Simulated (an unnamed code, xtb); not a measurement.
One start relaxed at several levels (xtb for GFN2-xTB, else the unnamed code in def2-TZVP; the unnamed code runs unrestricted): CH7Si2 (intended: SMILES [SiH3][CH][SiH3]), torsions set: Si1-C2-Si3-H8 = 120 deg, H4-Si1-C2-Si3 = 180 deg.

```xyz
10

Si     0.0408     1.4927    -0.7817
C      0.4182    -0.2927    -0.4177
Si    -0.1981    -1.3669     0.9704
H      0.7629     1.9073    -1.9887
H     -1.4000     1.6654    -1.0178
H      0.4357     2.3377     0.3457
H      1.0741    -0.7862    -1.1275
H     -0.9257    -2.5160     0.4152
H     -1.1303    -0.6075     1.8184
H      0.9225    -1.8337     1.7839
```
Charge 0, spin multiplicity 2.

Saddle points are followed down their imaginary modes. Bonds are judged by distance (1.2 times the sum of covalent radii, 1.32 for bridging hydrogen, 1.5 where pieces are held stiffly; atoms across a flat four-ring of two O, N, S or halogen bridges, and doubly bridged s-block atoms, are not joined).

The multiplicity alone is fixed; the levels may sit in different spatial states.

```json
[
 {"level": "GFN2-xTB", "first stationary point": "probably a shallow saddle point (37i cm⁻¹; another run reaches a lower structure with the same bonds)", "lowering from it (kcal/mol)": "0.1", "final structure": "same bonds", "point group": "C2", "C–Si bonds (Å)": "1.859", "C–H bonds (Å)": "1.084", "Si–H bonds (Å)": "1.463 to 1.470", "lowest mode (cm⁻¹)": "32", "rough cost (core-s, shared machine)": "-"},
 {"level": "PBE", "first stationary point": "first-order saddle, 55i cm⁻¹", "lowering from it (kcal/mol)": "0.3", "final structure": "same bonds", "point group": "C2v", "C–Si bonds (Å)": "1.852", "C–H bonds (Å)": "1.098", "Si–H bonds (Å)": "1.494 to 1.501", "lowest mode (cm⁻¹)": "43", "rough cost (core-s, shared machine)": "500"},
 {"level": "PBE0", "first stationary point": "first-order saddle, 56i cm⁻¹", "lowering from it (kcal/mol)": "0.2", "final structure": "same bonds", "point group": "C2v", "C–Si bonds (Å)": "1.846", "C–H bonds (Å)": "1.091", "Si–H bonds (Å)": "1.486 to 1.491", "lowest mode (cm⁻¹)": "48", "rough cost (core-s, shared machine)": "800"}
]
```

GFN2-xTB: This xTB method has no spin polarisation; the multiplicity only sets the occupations.
PBE, PBE0: At the end point <S²> = 0.75.
